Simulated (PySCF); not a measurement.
Results of a calculation; reference values are marked as such.
SiGeB2H7O7

The system: SiGeB2H7O7, a small molecule (built as: Ge site whose three back bonds go to OSiH3, OB(OH)2, OB(OH)2); neutral, doublet. The structure, one conformer, was relaxed in the gas phase by PBE0-D3(BJ)/def2-SVP. No frequency run checks that it is a minimum.

SMILES: OB(O)[O][Ge]([O][SiH3])[O]B(O)O

```tsv
atom	x (Å)	y (Å)	z (Å)
Ge1	-0.645	0.130	-0.152
O2	0.769	-0.918	-0.321
Si3	2.141	-0.968	-1.269
O4	-0.116	1.642	0.660
B5	0.842	2.437	0.100
O6	1.333	2.112	-1.137
O7	1.318	3.535	0.750
O8	-1.644	-0.616	1.123
B9	-2.510	-1.648	0.887
O10	-3.137	-2.274	1.923
O11	-2.751	-2.045	-0.397
H12	2.578	-2.394	-1.320
H13	3.240	-0.156	-0.669
H14	1.869	-0.497	-2.659
H15	2.024	2.713	-1.432
H16	0.898	3.641	1.609
H17	-2.867	-1.901	2.768
H18	-3.361	-2.787	-0.438
```

EPR values by unrestricted B3LYP, IGLO-III on B O Si, def2-TZVP-core on Ge, pcH-1 on H (-core: s and p functions uncontracted, three tight s functions added).

(1) Predict g and the largest hyperfine couplings. Where does the spin sit?

(2) How do the isotropic couplings move with BHandHLYP?

## Answers

(1) g = 1.9956, 1.9965, 2.0025. The spin sits on Ge1 (70 %, bonded to 3 O) by Mulliken populations.
```
atom  isotope  isotropic (MHz)  dipolar, principal values (MHz)
 Ge1     73Ge           -512.3                -42.9, 21.3, 21.6
  O2      17O            -47.4                -39.7, 19.7, 20.0
  O4      17O            -38.6                -39.3, 19.4, 19.9
  O8      17O            -30.9                -41.3, 20.4, 20.9
 H12       1H              4.5                  -1.2, -1.0, 2.2
  B9      11B             -4.6                  -1.7, -0.5, 2.2
```

(2) Ge1 -512.3 to -547.7 MHz, O2 -47.4 to -53.1 MHz, O4 -38.6 to -45.2 MHz, O8 -30.9 to -36.8 MHz.

Hyperfine couplings lack scalar relativity, which matters from Cu on.

Of two timed runs behind this (inputs of 18 atoms), the shorter took 22 min of wall time and the longer 24 min, on one thread of Arm Neoverse N1. The hosts were shared with other jobs.
